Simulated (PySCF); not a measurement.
Geometries of 3 isomers of C5H8N2, from PBE0-D3(BJ)/def2-SVP geometry optimisation, gas phase (PySCF 2.14.0). One conformer each, no zero-point energy, no frequencies.

Task: Which isomer lies lowest at this level?
A.
```xyz
15
angstrom
C     -2.174    0.226    0.188
C     -1.164   -0.566   -0.622
N      0.201   -0.217   -0.294
C      1.102   -0.955    0.399
C      2.241   -0.180    0.516
C      1.908    1.018   -0.149
N      0.672    0.981   -0.629
H     -3.199   -0.043   -0.105
H     -2.030    1.303    0.018
H     -2.057    0.029    1.264
H     -1.305   -0.388   -1.699
H     -1.273   -1.647   -0.450
H      0.869   -1.959    0.746
H      3.175   -0.447    1.004
H      2.523    1.905   -0.300
```
B.
```xyz
15
angstrom
C     -2.147    0.606    0.409
C     -1.299   -0.124   -0.618
N      0.108   -0.143   -0.283
C      1.014    0.869   -0.486
C      2.189    0.431    0.078
N      2.023   -0.812    0.620
C      0.771   -1.124    0.391
H     -1.827    1.654    0.512
H     -3.206    0.599    0.110
H     -2.063    0.129    1.397
H     -1.628   -1.169   -0.721
H     -1.408    0.338   -1.612
H      0.747    1.785   -1.009
H      3.147    0.949    0.111
H      0.277   -2.052    0.681
```
C.
```xyz
15
angstrom
C      2.627   -0.289   -0.308
C      1.201    0.040   -0.030
C      0.071   -0.658   -0.397
N     -0.994    0.059    0.097
C     -2.387   -0.267   -0.042
C     -0.465    1.142    0.729
N      0.842    1.161    0.672
H      2.718   -1.220   -0.884
H      3.111    0.520   -0.877
H      3.191   -0.405    0.631
H     -0.065   -1.584   -0.951
H     -2.687   -0.289   -1.101
H     -2.611   -1.247    0.407
H     -2.988    0.494    0.473
H     -1.099    1.885    1.215
```

Result: C. That is `c1c(C)ncn1C` (1,4-dimethylimidazole), 2.6 kcal/mol below the next.

| SMILES | atoms numbered as above | E (Eh) | relative (kcal/mol) | relative (kJ/mol) | dipole (D) |
| --- | --- | --- | --- | --- | --- |
| Cc1cn(C)cn1 | [CH3:1][c:2]1[cH:3][n:4]([CH3:5])[cH:6][n:7]1 | -304.28528 | 0.0 | 0.0 | 3.70 |
| CCn1ccnc1 | [CH3:1][CH2:2][n:3]1[cH:4][cH:5][n:6][cH:7]1 | -304.28111 | 2.6 | 11.0 | 4.18 |
| CCn1cccn1 | [CH3:1][CH2:2][n:3]1[cH:4][cH:5][cH:6][n:7]1 | -304.26770 | 11.0 | 46.2 | 2.29 |

As drawn, the highest has an N–N linkage, which the lowest lacks.

Cost: 3 timed runs behind this (PBE0-D3(BJ)/def2-SVP geometry optimisation; inputs of 15 atoms) took 52 s to 4.3 min of wall time each, on one thread of Intel Xeon at 2.8 GHz (where recorded). Some hosts were shared with other jobs, which can slow a run.
